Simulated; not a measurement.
The numbers below are computed, except where a source is named.
Ionisation ladder of seaborgium, from Sg to Sg14+. Each ion is in the ground configuration listed by NIST, and IE = E(next ion) - E(this ion). Level of theory: non-relativistic Kohn-Sham, TPSS, spin-polarised, spherical densities, point nucleus; open shells are filled with parallel spins first (spin-orbit coupling, left out, can overturn this in heavy ions); meta-GGA in the generalised Kohn-Sham scheme; relativity is left out, which matters for an element this heavy (a radial shooting solver on a logarithmic mesh with Libxc functionals).

species      configuration  E (hartree)  IE, Delta-SCF (eV)  -e(HOMO) (eV)     HOMO  IE, NIST (eV)       kind  error (eV)
Sg       [Rn] 5f14 6d4 7s2  -35928.9474              11.427          3.689  7s down            7.8  semi-emp.      +3.627
Sg+      [Rn] 5f14 6d3 7s2  -35928.5275              12.997         10.331  7s down           17.1  semi-emp.      -4.103
Sg2+     [Rn] 5f14 6d3 7s1  -35928.0498              20.777         17.694    7s up           25.8  semi-emp.      -5.023
Sg3+         [Rn] 5f14 6d3  -35927.2863              36.880         31.364    6d up           35.5  semi-emp.      +1.380
Sg4+         [Rn] 5f14 6d2  -35925.9310              48.331         42.506    6d up           47.2  semi-emp.      +1.131
Sg5+         [Rn] 5f14 6d1  -35924.1548              60.328         54.248    6d up           59.3  semi-emp.      +1.028
Sg6+             [Rn] 5f14  -35921.9378              123.83         100.94       6p            109     theory       +14.8
Sg7+             [Rn] 5f13  -35917.3873              146.59         118.43  6p down            122     theory       +24.6
Sg8+             [Rn] 5f12  -35912.0001              170.19         136.56  6p down            152     theory       +18.2
Sg9+             [Rn] 5f11  -35905.7459              194.55         155.28  6p down            170     theory       +24.5
Sg10+            [Rn] 5f10  -35898.5965              219.62         174.56  6p down            200     theory       +19.6
Sg11+             [Rn] 5f9  -35890.5255              245.37         194.38  6p down            224     theory       +21.4
Sg12+             [Rn] 5f8  -35881.5082              271.75         214.72  6p down            251     theory       +20.7
Sg13+             [Rn] 5f7  -35871.5216              306.08         235.56  6p down            285     theory       +21.1
Sg14+             [Rn] 5f6  -35860.2732              334.21         257.29  6p down            306     theory       +28.2

Reference values: NIST Atomic Spectra Database (exp. = measured, semi-emp. = semi-empirical, theory = theoretical value adopted there). The ionisation energy per charge of the ion left behind rises most, in proportion, at Sg6+ ([Rn] 5f14), from 10.055 to 17.689 eV. Against the entries that are not theoretical the mean signed error is +1.8 % and the largest +46.5 %. Relativity is left out here, which matters for elements this heavy. Open shells are spherical and high-spin; term and fine-structure splittings are not resolved.

Time and hardware: 16 timed runs behind this needed 0.25 to 0.31 s of wall time each (median 0.28 s), on one thread (processor not recorded).
